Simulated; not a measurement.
An input meant for B8C2 (charge 0, singlet).

```yaml
crystal:
  periodic: [false, false, false]
  atoms:
    - {symbol: B, position_ang: [-0.204546, 2.061783, 0.132209]}
    - {symbol: B, position_ang: [0.040223, -2.375696, -0.138687]}
    - {symbol: B, position_ang: [-1.483231, -1.966786, -0.008639]}
    - {symbol: B, position_ang: [-2.026320, -0.525132, 0.111457]}
    - {symbol: B, position_ang: [1.547861, 1.500537, -0.021929]}
    - {symbol: B, position_ang: [-1.245204, 0.806588, 0.132945]}
    - {symbol: B, position_ang: [-0.297099, -0.694790, -0.019441]}
    - {symbol: B, position_ang: [1.519908, -0.120604, -0.113055]}
    - {symbol: C, position_ang: [1.002727, 2.778008, 0.089093]}
    - {symbol: C, position_ang: [1.145691, -1.463908, -0.163944]}
basis:
  gaussian: {orbitals: def2-TZVP}
total_charge: 1
magnetization: {spin_polarized: true, initial_magnetization: 5}
hamiltonian: {xc: {name: BHLYP}}
scf: {omitted_lower_state_checks: [starts]}
```

```sh
$ dft run in.yaml --threads 4 --pin off --events-out ev --progress --plain --max-ram 4787MiB
```

Shortened log:

```
Functional definition: BHLYP
2114 factors; their error is unknown
mean field evaluation 1: about -7448.5200 eV, gradient 4.6e1 eV
mean field evaluation 2: about -7440.5722 eV, gradient 5.5e1 eV
mean field evaluation 4: about -7460.1089 eV, gradient 6.1e0 eV
mean field evaluation 8: about -7460.4977 eV, gradient 2.7e-1 eV
mean field evaluation 16: about -7460.5475 eV, gradient 2.4e-2 eV
mean field evaluation 32: about -7460.5476 eV, gradient 7.9e-5 eV
mean field -7460.54756086 eV, -274.1700659208 hartree, gradient 1.1e-5 eV, S^2 8.791257; 0 other end points of the search recorded, 0 dependent functions left out
reference -7460.54775242 eV, -274.1700729606 hartree; 28, 23 occupied and 282, 287 virtual orbitals, 2114 factors
Total energy: -7460.54775242 eV, -274.1700729606 hartree
Checks for a lower state left out: starts
```

In this input the spin is set far too high (5 unpaired electrons typed, 0 in the singlet as meant). Self-consistency was reached. The result belongs to that input, not to the species as meant.

The run behind this (10 atoms in its input) took 40 s (wall time) on 4 threads of Arm Neoverse V1. The host was shared with other jobs. The program was a development build.
